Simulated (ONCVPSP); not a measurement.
Cutoff test, K (Z = 19), ONCV

- Element: potassium (K)
- Generator: ONCVPSP 4.0.1
- Type: optimised norm-conserving Vanderbilt (ONCV)
- Functional: PBEsol
- Relativity: scalar-relativistic
- Frozen core: [Ne]
- Valence charge: 9
- Reference configuration: 3s2 3p6 3d1
- Partial waves: 3s: rc 1.30 bohr, ncon 3, nbas 7, qcut 5 1/bohr, 1 projector; 3p: rc 2.40 bohr, ncon 4, nbas 8, qcut 7 1/bohr, 2 projectors, debl 1.5 Ha; 3d: rc 4.00 bohr, ncon 3, nbas 7, qcut 2.6 1/bohr, 3 projectors, debl 3.5 Ha
- Local potential: polynomial inside 1.25 bohr (lpopt 3, dvloc0 4 Ha)
- Core correction: none

Question: For each optimised wave give the share of its norm inside rc, the residual kinetic energy above qcut (Ha) and the cutoffs (Ha) for errors of 10, 1, 0.1 and 0.01 mHa per electron.

Answer:

```
         wave  norm inside rc  residual KE  10 mHa  1 mHa  0.1 mHa     0.01 mHa
           3s           0.578      6.1e-03    11.1   63.8    111.5  not reached
           3p           0.930      1.3e-09     8.9   12.2     15.1         17.5
p projector 2           0.144      3.7e-08     7.6   10.9     14.0         16.3
           3d           0.171      1.7e-04     1.9    2.7      4.5         15.4
d projector 2           0.183      2.0e-01    17.6   36.4     80.8  not reached
d projector 3           0.168      1.4e+00    15.8   29.1     64.7  not reached
```

The occupied waves need 64 Ha and 111 Ha for 1 and 0.1 mHa. Note: no bound ghost flagged; GHOST(+) flagged for d at 96.9 eV, d at 163.7 eV.

Cost: the ONCVPSP run behind this needed 4.1 s on one thread (processor not recorded).
